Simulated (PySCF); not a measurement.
## How methods differ on the ionisation energy of Bk⁹⁴⁺

Bk⁹⁴⁺ [He] 2s1 (2S) → Bk⁹⁵⁺ 1s2 (1S), as a difference of total energies. All numbers are calculated (PySCF 2.14, scalar relativity by spin-free X2C-1e, in an uncontracted even-tempered set (18 s from 89 bohr⁻², ratio 2.2; 8 p from 140 bohr⁻², ratio 2.4; 5 d from 410 bohr⁻², ratio 2.4; 5 f from 610 bohr⁻², ratio 2.4; 4 g from 910 bohr⁻², ratio 2.4)). Correlated levels: nothing frozen; virtual orbitals above 40 to 60 times the deepest correlated orbital energy dropped. The calculations carry no spin-orbit coupling.

```json
{"method": "UHF", "ionisation energy (eV)": "37528.5", "difference from reference (eV)": "+70.9"}
{"method": "LDA", "ionisation energy (eV)": "37506.6", "difference from reference (eV)": "+49.0"}
{"method": "PBE", "ionisation energy (eV)": "37543.9", "difference from reference (eV)": "+86.3"}
{"method": "PBE0", "ionisation energy (eV)": "37540.1", "difference from reference (eV)": "+82.5"}
{"method": "r2SCAN", "ionisation energy (eV)": "37525.3", "difference from reference (eV)": "+67.7"}
{"method": "M06-L", "ionisation energy (eV)": "37517.7", "difference from reference (eV)": "+60.1"}
{"method": "M06", "ionisation energy (eV)": "37526.0", "difference from reference (eV)": "+68.4"}
{"method": "MP2 (all electrons)", "ionisation energy (eV)": "37528.9", "difference from reference (eV)": "+71.3"}
{"method": "SCS-MP2 (all electrons)", "ionisation energy (eV)": "37528.9", "difference from reference (eV)": "+71.3"}
```

Reference: 37457.6 ± 0.9 eV (theoretical estimate listed by NIST; NIST Atomic Spectra Database, ionization energies).

For this ion Breit and QED terms and the two-electron picture change, all absent here, outweigh the differences among the correlated methods.
